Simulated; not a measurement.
Process, species as SMILES: [O+]#[C-]->[Au][Cl] → [Cl][Au]<-[C-]#[O+] as doublet, charge +1 + e-

Wanted: adiabatic ionisation energy (0 K, with zero-point energies), in eV. Terms: def2 sets with scalar-relativistic core potentials past Kr; UHF or UKS for open shells; 6-31G* and kin with 6d, 5d where marked; LANL2DZ with its own core potentials from Na on; spin-orbit terms left out; dispersion terms only where a functional's name holds one. First-principles rows: single points at B3LYP-D3(BJ) geometries, with unscaled harmonic terms from B3LYP/6-31G* (LANL2DZ past Ar) at its own minima. The spin state of an ion or metal species was assumed, not searched.

```tsv
species	coefficient	E at B3LYP/6-31G* with LANL2DZ past Ar, Eh	E at B3LYP/def2-TZVPD, Eh	zero-point energy, kcal/mol
[O+]#[C-]->[Au][Cl]	-1	-709.04287	-709.46482	5.66
[O+]#[C-]->[Au][Cl] as doublet, charge +1	+1	-708.66073	-709.08161	5.26
```

 1 Eh = 27.2114 eV and 1 eV = 23.0605 kcal/mol.

Question: Compute it at each level from the table.

Answer: 
- B3LYP/6-31G* with LANL2DZ past Ar: the sum of coefficient times E is 0.38214 Eh, or 10.399 eV; the zero-point energies add -0.017. Result: 10.38 eV.
- B3LYP/def2-TZVPD: the sum of coefficient times E is 0.38321 Eh, or 10.428 eV; the zero-point energies add -0.017. Result: 10.41 eV.
